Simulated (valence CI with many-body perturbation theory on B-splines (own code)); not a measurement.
Lr LXXIII in three bases

Calculated by configuration interaction combined with many-body perturbation theory (CI+MBPT): three valence electrons over a frozen Dirac-Fock core [Ar] 3d10, radial functions for each j: 9 s, 9 p, 8 d, 6 f, 3 g, 1 h, with the one-electron correlation potential Σ1 (screened to all orders), the two-electron term Σ2, the three-electron term Σ3, Breit, model QED; selected single and double excitations, second order for the rest, scaled by the run's own slope (own B-spline code, finite nucleus).

No measured spectrum was set against this ion. As an estimate, large intervals hold to a few tenths of a per cent, small ones and those within an open d or f shell to about a per cent.

The reference run has the lowest level (4s^2 4p1/2) J=1/2 and an ionisation energy of 6027.51 eV. Its largest variational space holds 9226 state functions.

Levels are named by their leading jj configuration (3d3/2^4 stands for four electrons in 3d with j = 3/2), which in mixed levels can hold well under half, so a name can repeat and another be missing. Letters in brackets count levels of one name in rising energy.

Changed runs:
A. basis 6 s, 6 p, 5 d, 3 f, 1 g
B. basis 5 s, 5 p, 4 d, 2 f

Excitation energies of the reference run in cm⁻¹, and shifts in cm⁻¹:

```csv
Level,Reference,A,B
(4s 4p1/2^2) J=1/2,1475390,-15,+52
(4s^2 4p3/2) J=3/2,4772410,-79,-227
(4s 4p1/2 4p3/2) J=3/2 [a],6058410,-257,-860
(4s 4p1/2 4p3/2) J=5/2,6174140,-94,-265
(4s 4p1/2 4p3/2) J=3/2 [b],6319420,-31,+32
(4s 4p1/2 4p3/2) J=1/2,6342610,-34,+56
(4s^2 4d3/2) J=3/2,6965390,+71,+748
(4p1/2^2 4p3/2) J=3/2,7785880,-122,-250
(4s^2 4d5/2) J=5/2,7862850,+4.8,+486
(4s 4p1/2 4d3/2) J=3/2 [a],8138970,-247,-571
(4s 4p1/2 4d3/2) J=5/2,8250860,-92,+45
(4s 4p1/2 4d3/2) J=1/2,8418840,+16,+703
Ionisation energy (eV),6027.51,-0.039,-0.12
```

Time and hardware: 3 timed runs behind this took 19 to 30 s of wall time each, on one thread of Arm Neoverse V2. The hosts were shared with other jobs.
